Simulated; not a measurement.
The numbers below are computed, except where a source is named.
These are the eigenvalues of the occupied orbitals of an atom or ion with whole-number occupations (hartree). Level of theory: scalar-relativistic Kohn-Sham, PBE, spin-polarised, spherical densities, finite nucleus; Fermi nuclear charge, rms radius of each element as measured or else 0.836 A^(1/3) + 0.57 fm (a radial shooting solver on a logarithmic mesh with Libxc functionals).

orbital  eigenvalue
1s up     -3700.808
1s down   -3700.804
2s up     -738.8329
2s down   -738.5825
2p up     -638.7986
2p down   -638.5885
3s up     -238.9938
3s down   -238.8704
3p up     -210.5638
3p down   -210.4257
3d up     -183.9012
3d down   -183.6915
4s up     -107.4233
4s down   -106.8093
4p up     -97.07226
4p down   -96.46981
4d up     -86.54148

Which element is it, and in what charge state? The configuration may be excited. Open shells, if any, are filled with parallel spins first.

Answer. Z = 86, radon, charge +45: Rn45+ in [Kr] 4d5. The list shows which subshells hold electrons but not how many an open one holds; the 1s level, -3700.8 hartree, gives Z - s = 86.0 by -(Z - s)^2/2, which with screening and relativity narrows Z to a few neighbours, and the depths of the outer levels then fix element, charge and occupations together.

Run time: the run behind this took 0.18 s of wall time on one thread (processor not recorded).
